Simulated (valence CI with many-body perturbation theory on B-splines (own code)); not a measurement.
**E1 line list for Rf XCI**

Method: valence CI with perturbative core correlation (CI+MBPT): four valence electrons over a frozen Dirac-Fock core [Ne], a basis of 11 s, 11 p, 9 d, 7 f, 5 g, 2 h, 1 i functions for each j, with the one-electron correlation potential Σ1 (screened to all orders), the two-electron term Σ2, the three-electron term Σ3, Breit, model QED; selected single and double excitations, second order for the rest (own B-spline code, finite nucleus).

The last digits are not significant, and no measured levels were compared; by estimate large intervals hold to a few tenths of a per cent, small ones and those within an open d or f shell to about a per cent.

Lines 1 to 50 of 275 in falling wavelength, among levels below 5201.9 eV, chosen from the strongest by gf and those to the six lowest levels. Wavelengths and rates use the calculated energies. Electric multipoles are in the length gauge, E1 and E2 with the static RPA response of the core. Weak lines are less certain than strong ones. Lines between different terms over intervals too small for the method are left out, as are lines whose strength nearly cancels. The highest levels of a list are the least certain.

Levels are named by their leading jj configuration (3d3/2^4 stands for four electrons in 3d with j = 3/2), which in mixed levels can hold well under half, so a name can repeat and another be missing. Letters in brackets count levels of one name in rising energy.

| λ vac (nm) | Upper | Lower | A (s⁻¹) | S (a.u.) with core polarisation | S without |
| --- | --- | --- | --- | --- | --- |
| 5.612 | (3p1/2^2 3p3/2 3d3/2) J=3 | (3s 3p1/2 3p3/2 3d3/2) J=2 [f] | 9.10e+09 | 5.56e-03 | 5.63e-03 |
| 5.201 | (3s 3p1/2^2 3d3/2) J=2 | (3s^2 3p1/2 3d3/2) J=1 | 1.44e+10 | 5.02e-03 | 5.08e-03 |
| 4.912 | (3s 3p1/2 3p3/2 3d3/2) J=4 | (3s^2 3p3/2 3d3/2) J=3 | 2.52e+10 | 1.33e-02 | 1.34e-02 |
| 4.909 | (3s 3p1/2 3d3/2^2) J=3 | (3s 3p1/2 3p3/2 3d3/2) J=2 [e] | 1.47e+10 | 6.02e-03 | 6.10e-03 |
| 4.526 | (3s 3p1/2 3p3/2 3d5/2) J=4 [b] | (3s^2 3p3/2 3d5/2) J=3 | 1.51e+10 | 6.22e-03 | 6.30e-03 |
| 4.431 | (3s 3p1/2 3d3/2^2) J=2 [b] | (3s 3p1/2 3p3/2 3d3/2) J=2 [f] | 2.39e+10 | 5.13e-03 | 5.19e-03 |
| 4.417 | (3s 3p1/2 3p3/2 3d3/2) J=1 [c] | (3s^2 3p3/2 3d3/2) J=1 | 3.28e+10 | 4.19e-03 | 4.24e-03 |
| 4.390 | (3s 3p1/2 3p3/2 3d3/2) J=3 [a] | (3s 3p1/2 3p3/2^2) J=2 [b] | 1.49e+10 | 4.34e-03 | 4.39e-03 |
| 4.359 | (3s 3p1/2 3p3/2 3d5/2) J=5 | (3s^2 3p3/2 3d5/2) J=4 | 5.03e+10 | 2.26e-02 | 2.29e-02 |
| 4.320 | (3s 3p1/2 3p3/2^2) J=3 | (3s^2 3p3/2^2) J=2 | 4.15e+10 | 1.16e-02 | 1.17e-02 |
| 4.278 | (3s 3p1/2^2 3p3/2) J=2 | (3s^2 3p1/2 3p3/2) J=2 | 3.11e+10 | 6.00e-03 | 6.08e-03 |
| 4.266 | (3s 3p1/2 3p3/2 3d5/2) J=4 [c] | (3s^2 3p3/2 3d5/2) J=3 | 3.78e+10 | 1.30e-02 | 1.32e-02 |
| 4.223 | (3s 3p1/2 3d3/2^2) J=3 | (3s 3p1/2 3p3/2 3d3/2) J=3 [c] | 1.66e+10 | 4.31e-03 | 4.36e-03 |
| 4.209 | (3s 3p1/2 3p3/2 3d5/2) J=2 [c] | (3s^2 3p3/2 3d5/2) J=1 | 3.09e+10 | 5.69e-03 | 5.75e-03 |
| 4.204 | (3s 3p1/2 3p3/2 3d5/2) J=3 [b] | (3s^2 3p3/2 3d5/2) J=2 | 5.16e+10 | 1.32e-02 | 1.34e-02 |
| 4.163 | (3s 3p1/2 3p3/2 3d5/2) J=1 [c] | (3s^2 3p3/2 3d5/2) J=1 | 5.24e+10 | 5.60e-03 | 5.67e-03 |
| 4.149 | (3s 3p1/2 3p3/2 3d3/2) J=3 [c] | (3s^2 3p3/2 3d3/2) J=3 | 5.60e+10 | 1.38e-02 | 1.40e-02 |
| 4.145 | (3s 3p1/2^2 3d5/2) J=3 | (3s^2 3p1/2 3d5/2) J=3 | 4.43e+10 | 1.09e-02 | 1.10e-02 |
| 4.106 | (3p1/2^2 3p3/2 3d3/2) J=1 | (3s 3p1/2 3p3/2 3d3/2) J=1 [c] | 5.81e+10 | 5.95e-03 | 6.03e-03 |
| 4.102 | (3s 3p1/2^2 3p3/2) J=2 | (3s^2 3p1/2 3p3/2) J=1 | 4.37e+10 | 7.44e-03 | 7.53e-03 |
| 4.088 | (3s 3p1/2^2 3d5/2) J=3 | (3s^2 3p1/2 3d5/2) J=2 | 6.85e+10 | 1.62e-02 | 1.63e-02 |
| 4.042 | (3s 3p1/2 3p3/2 3d3/2) J=2 [b] | (3s 3p1/2 3p3/2^2) J=1 [a] | 3.71e+10 | 6.05e-03 | 6.13e-03 |
| 4.029 | (3p1/2^2 3p3/2 3d3/2) J=2 | (3s 3p1/2 3p3/2 3d3/2) J=3 [b] | 3.85e+10 | 6.22e-03 | 6.29e-03 |
| 4.022 | (3s 3p1/2 3p3/2 3d5/2) J=2 [b] | (3s^2 3p3/2 3d5/2) J=2 | 4.57e+10 | 7.34e-03 | 7.43e-03 |
| 3.996 | (3s 3p1/2^2 3d3/2) J=1 | (3s^2 3p1/2 3d3/2) J=2 | 8.52e+10 | 8.04e-03 | 8.14e-03 |
| 3.970 | (3s 3p1/2 3p3/2 3d3/2) J=2 [b] | (3s 3p1/2 3p3/2^2) J=2 [b] | 4.15e+10 | 6.41e-03 | 6.49e-03 |
| 3.969 | (3p1/2^2 3p3/2 3d3/2) J=3 | (3s 3p1/2 3p3/2 3d3/2) J=2 [d] | 2.93e+10 | 6.34e-03 | 6.41e-03 |
| 3.964 | (3s 3p1/2 3p3/2 3d5/2) J=2 [c] | (3s^2 3p3/2 3d5/2) J=3 | 4.47e+10 | 6.88e-03 | 6.96e-03 |
| 3.935 | (3s 3p1/2 3p3/2 3d5/2) J=2 [d] | (3s^2 3p3/2 3d5/2) J=1 | 3.81e+10 | 5.73e-03 | 5.80e-03 |
| 3.933 | (3s 3p1/2 3p3/2 3d5/2) J=3 [d] | (3s^2 3p3/2 3d5/2) J=3 | 5.10e+10 | 1.07e-02 | 1.09e-02 |
| 3.932 | (3s 3p1/2^2 3d3/2) J=1 | (3s 3p1/2^2 3p3/2) J=1 | 3.56e+10 | 3.20e-03 | 3.24e-03 |
| 3.925 | (3s 3p1/2 3p3/2^2) J=2 [b] | (3s^2 3p3/2^2) J=2 | 6.34e+10 | 9.46e-03 | 9.57e-03 |
| 3.883 | (3s 3p1/2 3p3/2 3d5/2) J=4 [b] | (3s^2 3p3/2 3d5/2) J=4 | 2.88e+10 | 7.48e-03 | 7.57e-03 |
| 3.856 | (3s 3p1/2 3p3/2^2) J=1 [a] | (3s^2 3p3/2^2) J=2 | 5.38e+10 | 4.57e-03 | 4.62e-03 |
| 3.853 | (3s 3p1/2 3d3/2^2) J=3 | (3s 3p1/2 3p3/2 3d3/2) J=2 [c] | 2.56e+10 | 5.07e-03 | 5.12e-03 |
| 3.851 | (3s 3p1/2^2 3p3/2) J=1 | (3s^2 3p1/2 3p3/2) J=2 | 9.21e+10 | 7.79e-03 | 7.88e-03 |
| 3.847 | (3p1/2^2 3p3/2 3d3/2) J=3 | (3s 3p1/2 3p3/2 3d3/2) J=3 [c] | 6.62e+10 | 1.30e-02 | 1.32e-02 |
| 3.846 | (3s 3p1/2^2 3d5/2) J=2 | (3s^2 3p1/2 3d5/2) J=3 | 9.97e+10 | 1.40e-02 | 1.42e-02 |
| 3.842 | (3p1/2^2 3p3/2 3d3/2) J=1 | (3p1/2^2 3p3/2^2) J=0 | 4.67e+10 | 3.92e-03 | 3.96e-03 |
| 3.842 | (3s 3p1/2^2 3d3/2) J=2 | (3s^2 3p1/2 3d3/2) J=2 | 7.61e+10 | 1.07e-02 | 1.08e-02 |
| 3.824 | (3s 3p1/2 3p3/2 3d3/2) J=1 [d] | (3s^2 3p3/2 3d3/2) J=2 | 4.45e+10 | 3.69e-03 | 3.73e-03 |
| 3.821 | (3p1/2^2 3p3/2 3d3/2) J=2 | (3s 3p1/2 3p3/2 3d3/2) J=2 [c] | 7.36e+10 | 1.01e-02 | 1.03e-02 |
| 3.793 | (3s^2 3p1/2 3d3/2) J=2 | (3s^2 3p1/2 3p3/2) J=2 | 2.94e+10 | 3.95e-03 | 3.99e-03 |
| 3.783 | (3s 3p1/2^2 3d3/2) J=2 | (3s 3p1/2^2 3p3/2) J=1 | 2.75e+10 | 3.67e-03 | 3.71e-03 |
| 3.781 | (3s 3p1/2 3p3/2 3d3/2) J=2 [c] | (3s 3p1/2 3p3/2^2) J=2 [b] | 6.22e+10 | 8.30e-03 | 8.39e-03 |
| 3.739 | (3s 3p1/2 3d3/2^2) J=2 [a] | (3s 3p1/2 3p3/2 3d3/2) J=3 [a] | 4.28e+10 | 5.52e-03 | 5.58e-03 |
| 3.738 | (3p1/2^2 3p3/2^2) J=0 | (3s 3p1/2 3p3/2^2) J=1 [a] | 1.93e+11 | 4.97e-03 | 5.03e-03 |
| 3.733 | (3p1/2^2 3p3/2 3d3/2) J=1 | (3s 3p1/2 3p3/2 3d3/2) J=2 [c] | 4.57e+10 | 3.52e-03 | 3.56e-03 |
| 3.725 | (3s 3p1/2 3p3/2 3d5/2) J=3 [c] | (3s^2 3p3/2 3d5/2) J=4 | 7.44e+10 | 1.33e-02 | 1.34e-02 |
| 3.721 | (3s 3p1/2 3p3/2 3d5/2) J=2 [d] | (3s^2 3p3/2 3d5/2) J=3 | 3.28e+10 | 4.17e-03 | 4.22e-03 |

Time and hardware: the calculation behind this took 3 min (wall time) on one thread of Arm Neoverse V2. The host was shared with other jobs.
